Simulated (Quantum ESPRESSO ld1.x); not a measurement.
Task: The aim is the terbium ion Tb+ in [Xe] 4f9 6s1. What will ld1.x (Quantum ESPRESSO 7.5) do with this input?

```
 &input
    zed=65.0,
    iswitch=1,
    rel=1,
    dft='BLYP',
    config='[Xe] 4f9 6s1',
    verbosity='high',
    beta=0.95,
    prefix='ld1',
    max_out_wfc=37,
    file_charge='ld1.rho',
 /
```

Result: Harmless. The Broyden-type mixing copes: 15 iterations against 33, same energy.

Output (excerpt):

```
     Program LD1 v.7.5 starts

     --------------------------- All-electron run ----------------------------

     scalar relativistic calculation

     atomic number is 65.00
     dft =BLYP   lsd =0 sic =0 latt =0  beta=0.95 tr2=1.0E-14
     Exchange-correlation= BLYP
                           (   1   3   1   3   0   0   0)
     mesh =2099 r(mesh) = 100.44524 a.u. xmin = -8.00 dx = 0.00800
     1 Ry =  13.60569312 eV, c = 137.03599908

     n l     nl                  e(Ry)          e(Ha)          e(eV)
     1 0     1S 1( 2.00)   -3812.715573752   -1906.357786876 -51874.6380617
     2 0     2S 1( 2.00)    -632.408005681    -316.204002841  -8604.3492538
     2 1     2P 1( 6.00)    -561.991763739    -280.995881869  -7646.2874751
     3 0     3S 1( 2.00)    -140.598979549     -70.299489775  -1912.9465692
     3 1     3P 1( 6.00)    -118.889056538     -59.444528269  -1617.5680189
     4 0     4S 1( 2.00)     -28.195960685     -14.097980342   -383.6255884
     4 1     4P 1( 6.00)     -21.049795536     -10.524897768   -286.3970584
     3 2     3D 1(10.00)     -90.609293601     -45.304646800  -1232.8022428
     5 0     5S 1( 2.00)      -3.948031018      -1.974015509    -53.7156985
     5 1     5P 1( 6.00)      -2.280766381      -1.140383191    -31.0314075
     4 2     4D 1(10.00)     -11.246998104      -5.623499052   -153.0232048
     4 3     4F 1( 9.00)      -0.676477756      -0.338238878     -9.2039488
     6 0     6S 1( 1.00)      -0.645783323      -0.322891662     -8.7863297

     final scf error:  1.1E-16 reached in  15 iterations

     Etot =  -23419.098231 Ry,  -11709.549115 Ha, -318633.063744 eV

     Ekin =   25209.276763 Ry,   12604.638381 Ha,  342989.683488 eV
     Encl =  -57204.036164 Ry,  -28602.018082 Ha, -778300.561443 eV
     Eh   =    9088.758511 Ry,    4544.379255 Ha,  123658.859163 eV
     Exc  =    -513.097340 Ry,    -256.548670 Ha,   -6981.044952 eV
```

Run on one thread of a shared host, so times are rough (Intel(R) Xeon(R) Processor @ 2.60GHz): 0.66 s of CPU time, 0.73 s wall, 15 iterations on 2099 mesh points.
